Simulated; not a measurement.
The numbers below are computed, except where a source is named.
All-electron atom: Cs in [Xe] 6s1 (the NIST ground configuration). Level of theory: scalar-relativistic Kohn-Sham, PBE, spin-unpolarised, spherical densities, finite nucleus; Fermi nuclear charge, rms radius 4.8041 fm (a radial shooting solver on a logarithmic mesh with Libxc functionals).

Unscreened Slater integrals over Kohn-Sham orbitals (eV). Empty in this configuration: 6p.

F0(6s,6s): 4.3196
F0(6s,5p): 5.4715
G1(6s,5p): 0.36241
F0(6s,5s): 5.5464
G0(6s,5s): 0.17794
F0(6s,4d): 5.7396
G2(6s,4d): 0.11106
F0(6s,6p): 3.4859
G1(6s,6p): 1.9914
F0(5p,5p): 11.765
F2(5p,5p): 6.2942
F0(5p,5s): 12.741
G1(5p,5s): 8.4023
F0(5p,4d): 14.828
F2(5p,4d): 4.0409
G1(5p,4d): 1.1786
G3(5p,4d): 1.1172
F0(5p,6p): 3.9268
F2(5p,6p): 0.61466
G0(5p,6p): 0.10501
G2(5p,6p): 0.13435
F0(5s,5s): 14.066
F0(5s,4d): 17.250
G2(5s,4d): 1.9740
F0(5s,6p): 3.9593
G1(5s,6p): 0.16892
F0(4d,4d): 29.332
F2(4d,4d): 14.903
F4(4d,4d): 9.9289
F0(4d,6p): 4.0393
F2(4d,6p): 0.21085
G1(4d,6p): 0.043615
G3(4d,6p): 0.042926
F0(6p,6p): 3.0399
F2(6p,6p): 1.6238

Time and hardware: the run behind this took 0.21 s (wall time) on one thread (processor not recorded).
